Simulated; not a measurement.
System: H3BS2O, charge 0, singlet. H3BS2O (borodithioic acid, SMILES OB(S)S).
B3LYP-D3(BJ)/def2-TZVP minimum from the program:
```xyz
7

B      0.3496    -0.1819     0.0039
O      1.5586    -0.8012    -0.0073
H      1.8050    -1.2484     0.8070
S     -0.8043    -0.1437     1.4212
H     -0.0636    -0.8643     2.2823
S     -0.1116     0.6635    -1.5415
H     -1.3051     1.1157    -1.1254
```

Atomisation energy term by term, kcal/mol (programs: the program). UHF or UKS for unpaired electrons; spin-orbit terms are left out. Correlated methods leave the cores frozen. Rows without X2C or -DK are non-relativistic. CBS(X,Y): correlation extrapolated as X^-3, Hartree-Fock from the larger set (Q,5: extrapolated as (X+1)exp(-9√X)). A bracket is a step between two methods taken in the basis named. '+ core + X2C': CCSD(T) terms for core correlation (cc-pwCVTZ, 1s frozen past Ne) and scalar relativity (cc-pVTZ-DK). Where a partner has so few electrons that a lower coupled-cluster level is exact, that level stands in.

```csv
term,basis,kcal/mol
Hartree-Fock,"CBS(cc-pV(Q+d)Z,cc-pV(5+d)Z)",431.40
CCSD correlation,"CBS(cc-pV(Q+d)Z,cc-pV(5+d)Z)",159.40
(T),"CBS(cc-pV(Q+d)Z,cc-pV(5+d)Z)",13.28
CCSDT(Q) - CCSD(T),cc-pV(D+d)Z,0.72
core correlation,cc-pwCVTZ,2.50
scalar relativity,"X2C, cc-pVTZ-DK",-1.11
minus zero-point energy,"B3LYP-D3(BJ)/def2-TZVP, harmonic",-23.93
sum: D0,,582.3
```
